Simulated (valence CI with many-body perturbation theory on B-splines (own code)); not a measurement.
# Valence orbitals of Rg³⁸⁺

Level of theory: valence CI with perturbative core correlation (CI+MBPT): five valence electrons over a frozen Dirac-Fock core [Xe] 4f14, a basis of 7 s, 7 p, 8 d, 6 f, 4 g, 1 h functions for each j, with the one-electron correlation potential Σ1, the two-electron term Σ2, the three-electron term Σ3, Breit, model QED; selected CI, second order for the rest (own B-spline code, finite nucleus).

The last digits are not significant, and no measured levels were compared; by estimate large intervals hold to a few tenths of a per cent, small ones and those within an open d or f shell to about a per cent. The list stops below the first excitations out of the core. Only levels of the ground parity were solved; by the run's estimate the other parity begins above the list, which can be wrong where configurations are misplaced. The start configuration was taken from a lighter ion of the sequence.

These are the spectroscopic orbitals of the CI (the correlating ones are not listed), shaped by the core and the other valence electrons. h is the expectation value of the core's Dirac-Fock operator, without the valence repulsion; Σ1 is computed up to l = 3 at one energy for each symmetry, that of its lowest orbital but kept below the first core excitation, so for empty shells it is not the orbital's own correlation shift; Breit and QED include the response of the core.

```
Orbital  h (hartree)  Σ1 (cm⁻¹)  Breit (cm⁻¹)  QED (cm⁻¹)  ⟨r⟩ (bohr)
  6s1/2       -45.13     -16260          8704        6349      0.7522
  7s1/2      -30.041      -6552          4677        3442       1.131
  8s1/2      -21.488      -3480          2756        2070       1.586
  6p1/2      -43.078     -16402         12994        1224      0.7692
  7p1/2        -28.9      -6903          7165         685       1.156
  8p1/2      -20.786      -3719          4198         418       1.621
  6p3/2      -39.033     -10683          5115        1283      0.8557
  7p3/2      -26.672      -5014          2968         751       1.256
  8p3/2       -19.42      -2840          2212         469       1.738
  5d3/2      -57.387     -21847         10339       -1015      0.5249
  6d3/2      -35.881     -10508          4788        -344      0.8817
  7d3/2      -24.859      -5320          2710        -185       1.307
  5d5/2       -55.91     -19580          6289        -377      0.5413
  6d5/2      -35.162     -10405          3063       -73.4      0.9013
  7d5/2      -24.449      -5311          1807       -34.4       1.330
  5f5/2      -48.086     -38656          2722       -1043      0.5596
  6f5/2      -31.385     -11432          1500        -433      0.9470
  5f7/2      -47.686     -32653           803        -756      0.5664
  6f7/2      -31.176     -10833           562        -302      0.9545
  5g7/2      -40.194                     -333        -575      0.5743
  5g9/2      -40.127                    -1208        -495      0.5767
```

Among the shells of the start configuration 5d5, Σ1 is largest in size for 5d3/2, where it is 0.17 % of h.

Lowest root of each symmetry, sizes in configuration state functions:

| J | Parity | Roots | Reference | Variational | Second order | Change by selected CI (cm⁻¹) | Change by second order (cm⁻¹) |
| --- | --- | --- | --- | --- | --- | --- | --- |
| 1/2 | even | 4 | 13 | 20342 | 328164 | -24335 | -22 |
| 3/2 | even | 7 | 19 | 26291 | 624653 | -21621 | -49 |
| 5/2 | even | 10 | 24 | 26901 | 839190 | -21022 | -83 |
| 7/2 | even | 7 | 20 | 24718 | 964432 | -20688 | -131 |
| 9/2 | even | 5 | 14 | 25135 | 952154 | -21294 | -131 |
| 11/2 | even | 3 | 7 | 25386 | 886212 | -19568 | -51 |
| 13/2 | even | 1 | 3 | 18204 | 628860 | -18797 | -33 |

Cost: the calculation behind this needed 4.5 min of wall time on one thread of Arm Neoverse V2. The host was shared, so the time is rough.
